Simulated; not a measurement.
Problem. The mean radii <r> (bohr) of the occupied orbitals of an atom or ion are listed with their occupations. Calculated with a radial shooting solver on a logarithmic mesh with Libxc functionals: scalar-relativistic Kohn-Sham, LDA (Slater exchange, VWN5 correlation), spin-polarised, spherical densities, finite nucleus; Fermi nuclear charge, rms radius of each element as measured or else 0.836 A^(1/3) + 0.57 fm.

orbital  occ.      <r>
1s down     1  0.01181
1s up       1  0.01181
2s up       1  0.04952
2s down     1  0.04952
2p up       3  0.04750
2p down     3  0.04749
3s up       1   0.1278
3s down     1   0.1278
3p up       3   0.1341
3p down     3   0.1340
3d up       5   0.1225
3d down     5   0.1224
4s up       1   0.2683
4s down     1   0.2685
4p up       3   0.2900
4p down     3   0.2902
4d up       5   0.2944
4d down     5   0.2948
4f up       7   0.2757
4f down     3   0.2762

Name the element and its charge. Open shells, if any, are filled with parallel spins first.

Solution. Z = 101, mendelevium, charge +45: Md45+ in [Kr] 4d10 4f10. The 1s radius gives Z: for a bare nucleus <r> = (2 gamma + 1)/(2Z) with gamma = sqrt(1 - (Z/c)^2), 0.01164 bohr for Z = 101, and screening makes it slightly larger (0.01181 here). The occupations add up to 56, and the charge is Z minus that.

The run behind this took 0.21 s (wall time) on one thread (processor not recorded).
